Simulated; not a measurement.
Reaction (formal exchange of groups at a C–Si bond): `N#C[Si](F)(F)Cl` + `C[Se]C` → `C[Se]CC#N` + `F[SiH](F)Cl`

Isolated molecules relaxed with PBE0-D4/def2-TZVP; ΔE leaves out vibrations. CCSD(T)/CBS is the MP2 limit (def2-TZVPP, def2-QZVPP) plus CCSD(T) − MP2 in def2-TZVPP, frozen cores. Functionals use def2-TZVPP. For Se outer-core shells are correlated without core-valence functions, which leaves a few kJ/mol of doubt a bond. Scalar relativity is left out up to krypton. One conformer a species, not always the lowest.

`N#C[Si](F)(F)Cl`:

```xyz
6

N     2.136    0.720   -0.974
C     1.146    0.396   -0.484
Si   -0.433   -0.130    0.267
F    -1.125    1.133    0.884
F    -0.114   -1.145    1.417
Cl   -1.609   -0.974   -1.111
```

`C[Se]C`:

Cartesian coordinates in Å:
```
C -0.128 0.050 1.446
Se -1.174 0.529 -0.117
C 0.116 -0.045 -1.447
H 0.073 -1.021 1.455
H -0.723 0.312 2.320
H 0.805 0.611 1.465
H 1.043 0.519 -1.345
H 0.310 -1.113 -1.353
H -0.322 0.157 -2.424
```

`C[Se]CC#N`:

Cartesian coordinates in Å:
```
C 1.315 -0.862 -0.348
Se -0.044 -0.098 -1.500
C -0.925 1.000 -0.136
C -1.358 0.206 0.990
N -1.662 -0.445 1.889
H 1.982 -0.088 0.027
H 0.844 -1.402 0.473
H 1.878 -1.560 -0.967
H -1.782 1.462 -0.627
H -0.249 1.787 0.199
```

`F[SiH](F)Cl`:

Z-matrix (Å, degrees):
```
Si
F 1 1.577
Cl 1 2.018 2 109.0
F 1 1.577 2 107.6 3 118.1
H 1 1.465 2 109.8 3 -122.4
```

**Question.** Is it downhill or uphill in electronic energy at CCSD(T)/CBS, and by how much? (An estimate is asked.)

**Answer.** The calculation gave: Uphill: ΔE = +33.9 kJ/mol.

**Question.** What do these levels give: PBE-D4, r2SCAN, PBE0, HF/def2-TZVPP, MP2/def2-TZVPP, SCS-MP2/def2-TZVPP, CCSD/def2-TZVPP, CCSD(T)/def2-TZVPP, HF/def2-QZVPP, MP2/def2-QZVPP, SCS-MP2/def2-QZVPP, MP2/CBS(def2)? (Best estimate.)

**Answer.** The calculation gave: PBE-D4 25.6, r2SCAN 31.4, PBE0 26.7, HF/def2-TZVPP 32.9, MP2/def2-TZVPP 33.3, SCS-MP2/def2-TZVPP 34.5, CCSD/def2-TZVPP 34.5, CCSD(T)/def2-TZVPP 34.5, HF/def2-QZVPP 33.1, MP2/def2-QZVPP 33.0, SCS-MP2/def2-QZVPP 34.4, MP2/CBS(def2) 32.7 kJ/mol.

Largest T1 diagnostic among the species: 0.012.

Wall-clock times of runs on species here (5 to 10 atoms): PBE-D4/def2-TZVPP single point (4 runs), 1.4 to 3.2 s each; PBE0-D4/def2-TZVPP single point (4 runs), 1.8 to 5 s each; MP2/def2-QZVPP single point (4 runs), 9.5 to 45 s each; PBE0-D4/def2-TZVP relaxation (4 runs), 11 to 35 s each; CCSD(T)/def2-TZVPP single point (4 runs), 21 s to 4.2 min each; PBE0-D4/def2-TZVP vibrational analysis (3 runs), 39 to 72 s each. They ran on 2 to 4 threads of Arm Neoverse V1 or Arm Neoverse V2 (where recorded). Some hosts were shared, and the program was a development build.
